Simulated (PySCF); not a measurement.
C2H12N2Si2.
SMILES with atom numbers: `[CH3:1][NH:2][Si@@H:3]([NH2:4])[CH2:5][SiH3:6]`

The computed photoelectron lines, unassigned: C 1s: 289.47 (area 1), 291.38 (area 1) eV; N 1s: 404.06 (area 1), 404.36 (area 1) eV; Si 1s: 1846.14 (area 1), 1846.52 (area 1) eV; Si 2p3/2: 106.35 (area 1), 106.48 (area 1) eV.

Level of theory: delta-SCF UKS SCAN, pcX-2 on the ionised atom, pcseg-1 elsewhere, spin-free X2C (PySCF 2.14.0). Geometry: PBE0-D3(BJ)/def2-SVP, one conformer, isolated molecule.

Q: Assign the C 1s lines to atoms.

A: 289.47 eV: C5 (sp3 carbon bound to silicon); 291.38 eV: C1 (N-methyl carbon). Lowest listed C 1s: C5, bonded to 2 H and 2 Si. Highest, 1.91 eV above it: C1, bonded to N and 3 H. Summing the Pauling electronegativity differences to the bonded atoms, each weighted by its formal bond order, gives -2.00 for the lowest site and -0.56 for the highest.

Q: Assign the N 1s lines to atoms.

A: 404.06 eV: N2 (silicon-bound nitrogen); 404.36 eV: N4 (silicon-bound nitrogen). Lowest listed N 1s: N2, bonded to C, H and Si. Highest, 0.30 eV above it: N4, bonded to 2 H and Si. Summing the Pauling electronegativity differences to the bonded atoms, each weighted by its formal bond order, gives -2.47 for the lowest site and -2.82 for the highest; the largest sum, -2.47, belongs to N2, 0.30 eV below the top. The smallest sum, -2.82, belongs to N4, 0.30 eV above the lowest.

Q: Order the silicon atoms by Si 1s binding energy.

A: 1846.14 eV: Si6 (SiH3 silicon); 1846.52 eV: Si3 (SiH silicon). Lowest listed Si 1s: Si6, bonded to C and 3 H. Highest, 0.38 eV above it: Si3, bonded to 2 N, C and H. Summing the Pauling electronegativity differences to the bonded atoms, each weighted by its formal bond order, gives +1.55 for the lowest site and +3.23 for the highest.

Bonded neighbours of each site: C1: N and 3 H; N2: C, H and Si; Si3: 2 N, C and H; N4: 2 H and Si; C5: 2 H and 2 Si; Si6: C and 3 H.

Q: Which photon energy gives electrons from C 1s of C5 a kinetic energy of 150 eV, and what is their de Broglie wavelength?

A: hν = 289.47 + 150 = 439.47 eV, recoil neglected; λ = 12.264 Å/√(E/eV) = 1.00 Å.

The 2p values aren't plain energy differences: one relaxed spin-free 2p hole is combined with a matrix within the shell (ground-state 2p orbital-energy differences and spin–orbit coupling). 2p3/2, the mean of its two sublevels, lies a third of the splitting below the shell's mean and 2p1/2 two thirds above it; the statistical areas are 2:1. 2p1/2 minus 2p3/2 (ligand field included): Si 0.62 eV.

Shape of the structure used: `[CH3:1][NH:2][Si@@H:3]([NH2:4])[CH2:5][SiH3:6]`: C1–N2–Si3–N4 145°, N2–Si3–C5–Si6 29°, H–N4–Si3–N2 156°, H–N4–Si3–N2 -59°.

Cost: the PySCF run behind this (18 atoms in its input) took 2.9 min on one thread (processor not recorded).
